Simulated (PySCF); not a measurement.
Species: C₄H₁₁P₃.
Z-matrix (Å and degrees, GFN2-xTB geometry), rows numbered from 1:
```
P 
P   1  2.1715
C   2  1.8639  1   97.64
C   3  1.5230  2  111.00  1   165.41
P   4  1.8597  3  115.70  2   -68.47
C   5  1.8595  4  100.05  3    52.20
C   6  1.5229  5  115.66  4   -51.94
H   1  1.3928  2   92.80  3   177.14
H   1  1.3929  2   92.82  3    84.80
H   3  1.0957  2  107.59  1   -74.79
H   3  1.0955  2  109.85  1    42.59
H   4  1.0954  3  109.99  2   171.22
H   4  1.0953  3  110.32  2    53.15
H   5  1.4042  4   95.06  3   -43.74
H   6  1.0955  5  106.13  4  -174.20
H   6  1.0951  5  107.04  4    71.56
H   7  1.0955  2  109.73  1   -42.68
H   7  1.0957  2  107.52  1    74.73
```

NICS = −σ at a ghost point: NICS(0) at the centroid of the ring atoms, NICS(1) 1 Å to either side along the normal of their mean plane, zz for the tensor component along that normal. Level: GIAO PBE0/pcSseg-1 (PySCF, non-relativistic, gas phase) on the GFN2-xTB geometry, one conformer.

Ring bond lengths (Å), with Mayer bond orders in brackets: P2–C3 1.864 (0.93), C3–C4 1.523 (1.02), C4–P5 1.860 (0.98), P5–C6 1.860 (0.98), C6–C7 1.523 (1.02), C7–P2 1.864 (0.93).

Question: What do the NICS probes read (ppm)?

Answer: 
| ring | type | NICS(0) | NICS(1), two faces | NICS(1)zz, two faces | rms pucker (Å) | centre to ring atoms, mean (Å) |
| --- | --- | --- | --- | --- | --- | --- |
| P2–C3–C4–P5–C6–C7 | 6-membered ring with 2 P; formal bonds all single | -1.9 | -1.5 / -2.4 | 6.5 / 4.1 | 0.30 | 1.66 |

Question: What can be read from them?

Answer: 
- P2–C3–C4–P5–C6–C7: mean NICS(1)zz 5.3 ppm, deshielded. C3, C4, C6, C7 have four or more neighbours, and the NICS criterion for π rings isn't applied.

Question: List the ring angles and the Hirshfeld charges of the ring atoms.

Answer: 
- P2–C3–C4–P5–C6–C7: P2 96.3° (+0.095 e), C3 111.0° (-0.120 e), C4 115.7° (-0.116 e), P5 100.1° (+0.101 e), C6 115.7° (-0.116 e), C7 111.2° (-0.120 e); sum 650.0° against 720° for a flat convex ring.

Question: What are the shieldings of the ring atoms and their hydrogens in the same run (means over atoms taken as equivalent)?

Answer: 
| atoms | environment | σ isotropic (ppm) | principal values of the symmetric part, first atom (ppm) |
| --- | --- | --- | --- |
| P2 | three-coordinate phosphorus | 407.9 | 347.6, 434.6, 441.4 |
| C3 (×2) | sp3 carbon bound to phosphorus | 150.8 | 131.4, 157.3, 163.9 |
| C4 (×2) | sp3 carbon bound to phosphorus | 165.0 | 155.1, 167.5, 172.3 |
| P5 | phosphine phosphorus | 387.7 | 355.8, 382.6, 424.7 |
| H10 (×4) | methylene hydrogen | 29.86 | 24.0, 29.0, 35.7 |
| H12 (×4) | methylene hydrogen | 29.90 | 23.6, 27.8, 37.8 |
| H14 | P–H hydrogen | 28.42 | 26.4, 26.6, 32.3 |

Cost: about 90 s of CPU time on one thread; the machine was shared, so the figure is rough. This is the whole shielding run at PBE0/pcSseg-1, SCF included.
